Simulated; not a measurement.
One change: `CB([SiH3])S` becomes `CB(O)[SiH3]`.

PBE0-D4/def2-TZVP geometries, multiplicity 1. Each molecule was computed in one conformer, which needn't be the lowest.

```json
{"property": "size of the dipole moment (PBE/def2-TZVPP) / D", "`CB([SiH3])S`": "1.78"}
{"property": "HOMO energy (B3LYP/def2-TZVPP) / eV", "`CB([SiH3])S`": "-7.91"}
{"property": "HOMO–LUMO gap (PBE/def2-TZVPP) / eV", "`CB([SiH3])S`": "4.62"}
{"property": "size of the dipole moment (ωB97M-V/def2-TZVPP) / D", "`CB([SiH3])S`": "1.77"}
{"property": "LUMO energy (ωB97M-V/def2-TZVPP) / eV", "`CB([SiH3])S`": "0.62"}
{"property": "LUMO energy (B3LYP/def2-TZVPP) / eV", "`CB([SiH3])S`": "-1.52"}
```

What does the change do to each property? (Estimate.)

The calculation gave: 
```
                                          property  `CB(O)[SiH3]`  shift
    size of the dipole moment (PBE/def2-TZVPP) / D           0.54  -1.24
               HOMO energy (B3LYP/def2-TZVPP) / eV          -7.48   0.43
               HOMO–LUMO gap (PBE/def2-TZVPP) / eV           4.75   0.13
size of the dipole moment (ωB97M-V/def2-TZVPP) / D           0.53  -1.24
             LUMO energy (ωB97M-V/def2-TZVPP) / eV           1.24   0.62
               LUMO energy (B3LYP/def2-TZVPP) / eV          -0.91   0.61
```

With PBE0 the HOMO rises by 0.44 eV and the LUMO rises by 0.65 eV, so the gap widens by about 0.21 eV. PBE moves the HOMO by 0.48 eV and ωB97M-V by 0.40 eV. Dipoles are sizes alone; their direction can turn.

B3LYP here is the variant with VWN-RPA as its local correlation; programs differ in this.

Positive LUMOs are unbound, so they and the gaps depend on the basis.

Wall-clock times of runs on species here (11 atoms): PBE0-D4/def2-TZVPP single point (2 runs), 3.8 to 4.2 s each; B97M-V/def2-TZVPP single point (2 runs), 11 to 12 s each; wB97M-V/def2-TZVPP single point (2 runs), 15 to 16 s each; PBE0-D4/def2-TZVP relaxation (2 runs), 47 to 63 s each; PBE0-D4/def2-TZVP vibrational analysis (2 runs), 3 to 3.1 min each. They ran on 2 threads of AMD EPYC 7R32 or Intel Xeon Platinum 8259CL. The hosts were shared with other jobs. The program was a development build.
